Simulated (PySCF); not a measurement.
# Polonium: a sound run and one with changed settings

Sound run: Po [Xe] 4f14 5d10 6s2 6p4, Po⁺ [Xe] 4f14 5d10 6s2 6p3. Calculation: PySCF 2.14, in def2-SVP with the def2 core potential (60 electrons) (4s4p2d, 26 functions); scalar relativity through the core potential. The sound run starts from symmetry-adapted Hartree-Fock orbitals and uses a fine grid where one is needed.

A second run was set up differently.

```json
{"species": "Po", "method": "UHF", "sound run (hartree)": "-236.71947", "changed run (hartree)": "-236.71896", "converged": "no"}
{"species": "Po", "method": "PBE", "sound run (hartree)": "-237.80284", "changed run (hartree)": "-237.80236", "converged": "no"}
{"species": "Po", "method": "B3LYP", "sound run (hartree)": "-237.86452", "changed run (hartree)": "-237.86439", "converged": "no"}
{"species": "Po⁺", "method": "UHF", "sound run (hartree)": "-236.45370", "changed run (hartree)": "-236.45193", "converged": "no"}
{"species": "Po⁺", "method": "PBE", "sound run (hartree)": "-237.49983", "changed run (hartree)": "-237.49725", "converged": "no"}
{"species": "Po⁺", "method": "B3LYP", "sound run (hartree)": "-237.55439", "changed run (hartree)": "-237.55253", "converged": "no"}
```

(1) What was changed?
A. too few SCF iterations
B. radial grid too coarse
C. angular grid far too coarse
D. level shift left on

Answers

(1) A. It used initial guess atom, at most 2 SCF cycles. The SCF was stopped early; the energies are upper bounds that still move, and correlated levels were skipped or rest on poor orbitals.

Time and hardware: 14 of the runs behind this (PySCF; 6 unconverged or failed) lasted 0.05 to 0.43 s of wall time each (median 0.2 s), on one thread of Arm Neoverse V2. The hosts were shared with other jobs, which can slow a run. Work shared with other runs, such as the integrals, isn't counted.
